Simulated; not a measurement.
Reaction (redistribution): `BN([SiH3])[SiH3]` + `C[CH2][Al]([NH2])[OH]` → `[NH2][Al]([OH])[CH2][SiH3]` + `BN(C)[SiH3]`

Calculated with an electronic-structure code (gas phase, PBE0-D4/def2-TZVP geometries, no zero-point term in ΔE). CCSD(T)/CBS is the MP2 limit (def2-TZVPP, def2-QZVPP) plus CCSD(T) − MP2 in def2-TZVPP, frozen cores. Functionals use def2-TZVPP. Each species was taken in one conformer, which may not be the lowest.

| level | ΔE (kcal/mol) |
| --- | --- |
| PBE-D4 | 8.1 |
| SCS-MP2/def2-QZVPP | 11.5 |

Task: What does CCSD(T)/CBS give? (Best estimate.)

Result: The calculation gave: +10.7 kcal/mol. The listed levels differ from it by -2.6, 0.8 kcal/mol.

Largest T1 diagnostic among the species: 0.013.

At CCSD(T), def2-SVP lies −1.8 kcal/mol from the extrapolated value and def2-TZVPP −0.4 kcal/mol. Leaving LDA and LC-ωPBE aside and taking each functional with its dispersion term where it has one, the values, not all of them listed here, spread over 3.2 kcal/mol, from PBE-D4 to BHLYP-D4. LDA lies −1.0 kcal/mol from PBE without D4.

CCSD(T)/CBS has its own doubt, a few kJ/mol and more with outer-core shells, so smaller differences from it don't rank the levels.

Wall-clock times of runs on species here (12 to 13 atoms): PBE-D4/def2-TZVPP single point (4 runs), 2.4 to 4.5 s each; CCSD(T)/def2-TZVPP single point (4 runs), 2.5 to 11 min each. They ran on 2 to 4 threads of various Arm Neoverse processors (where recorded). Some hosts were shared, so the times are rough. The program was a development build.
